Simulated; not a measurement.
```yaml
crystal:
  periodic: [false, false, false]
  atoms:
    - {symbol: C, position_ang: [-2.363069, 0.985711, 0.156481]}
    - {symbol: Zn, position_ang: [-0.524211, 0.400122, 0.311034]}
    - {symbol: C, position_ang: [1.358526, -0.058890, 0.698129]}
    - {symbol: B, position_ang: [2.290711, 0.174505, -0.414234]}
    - {symbol: Si, position_ang: [1.215261, -1.423868, -0.626573]}
    - {symbol: H, position_ang: [-3.046901, 0.189668, 0.457459]}
    - {symbol: H, position_ang: [-2.584721, 1.254550, -0.878580]}
    - {symbol: H, position_ang: [-2.547650, 1.858483, 0.785547]}
    - {symbol: H, position_ang: [3.281812, 0.826404, -0.369716]}
    - {symbol: H, position_ang: [3.281812, 0.776404, -0.669716]}
    - {symbol: H, position_ang: [-0.163345, -1.429586, -1.227631]}
    - {symbol: H, position_ang: [1.613867, -2.830903, -0.362192]}
basis:
  gaussian: {orbitals: ANO-RCC-VTZP, fitting: {mean_field: def2-universal-jkfit}}
hamiltonian: {xc: {name: B3LYP}}
```

```sh
$ dft run in.yaml --threads 4 --pin off --events-out ev --progress --plain --max-ram 10444MiB
```

Output, abridged:

```
Functional definition: B3LYP
743 factors; integrals over basis functions are off by at most 9.2e-1 eV
mean field evaluation 1: about -59595.9206 eV, gradient 9.4e1 eV
mean field evaluation 2: about -59554.8942 eV, gradient 1.6e2 eV
mean field evaluation 4: about -59613.3166 eV, gradient 1.7e1 eV
mean field evaluation 8: about -59613.9935 eV, gradient 3.8e-1 eV
mean field evaluation 16: about -59613.9969 eV, gradient 4.6e-4 eV
mean field -59613.99689169 eV, -2190.7739779512 hartree, gradient 4.9e-5 eV, S^2 0.000000; 0 other end points of the search recorded, 0 dependent functions left out
reference -59613.99725042 eV, -2190.7739911341 hartree; 34, 34 occupied and 247, 247 virtual orbitals, 743 factors
Total energy: -59613.99725042 eV, -2190.7739911341 hartree
Relativity: scalar
```

In this input one atom was put on top of another. Self-consistency was reached. The result belongs to that input, not to the molecule as meant.
